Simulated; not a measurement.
Species: Tl IV. Configuration: [Xe] 4f14 5d10. All-electron calculation, scalar-relativistic Kohn-Sham, SCAN, spin-polarised, spherical densities, finite nucleus; meta-GGA in the generalised Kohn-Sham scheme; Fermi nuclear charge, rms radius 5.4759 fm. Program: a radial shooting solver on a logarithmic mesh with Libxc functionals.

Local quantities along the radius. ELF = 1/(1 + alpha^2) is the electron localisation function; alpha = (tau - tau_W)/tau_unif compares the Pauli kinetic energy density with that of the uniform gas (summed over spins). tau is taken from the large components.

```
   r/bohr * ELF (the largest magnitude, 1, reaches the edge; | marks zero)
0.0007177 |                                                      *
0.0008355 |                                                      *
0.0009649 |                                                      *
 0.001123 |                                                      *
 0.001297 |                                                      *
  0.00151 |                                                      *
 0.001744 |                                                      *
  0.00203 |                                                      *
 0.002345 |                                                      *
  0.00273 |                                                      *
 0.003153 |                                                      *
  0.00367 |                                                      *
 0.004239 |                                                      *
 0.004934 |                                                      *
 0.005699 |                                                      *
 0.006634 |                                                     *
 0.007662 |                                                     *
  0.00892 |                                                    *
   0.0103 |                                                  *
  0.01199 |                                               *
  0.01385 |                                        *
  0.01599 |                                *
  0.01862 |                       *
   0.0215 |                  *
  0.02503 |                  *
  0.02891 |                     *
  0.03366 |                             *
  0.03887 |                                   *
  0.04525 |                                       *
  0.05226 |                                        *
  0.06084 |                                   *
  0.07026 |                           *
   0.0818 |                    *
  0.09447 |                   *
     0.11 |                         *
    0.127 |                                  *
   0.1479 |                                      *
   0.1708 |                                    *
   0.1988 |                          *
   0.2296 |                *
   0.2673 |                 *
   0.3087 |                           *
   0.3565 |                                     *
    0.415 |                                      *
   0.4793 |                                  *
   0.5579 |                        *
   0.6444 |                 *
   0.7501 |                   *
   0.8663 |                            *
    1.009 |                                    *
    1.165 |                                     *
    1.356 |                                 *
    1.566 |                          *
    1.823 |                 *
    2.105 |         *
    2.451 |   *
    2.831 |*
    3.295 *
    3.806 *
     4.43 *
    5.117 *
```

On this mesh the ELF has minima near r = 0.025, 0.094, 0.23, 0.64 bohr, which separate the shells, and maxima near 0.052 (0.74), 0.15 (0.71), 0.41 (0.72), 1.2 (0.69).

Run time: the calculation behind this took 0.28 s on one thread (processor not recorded).
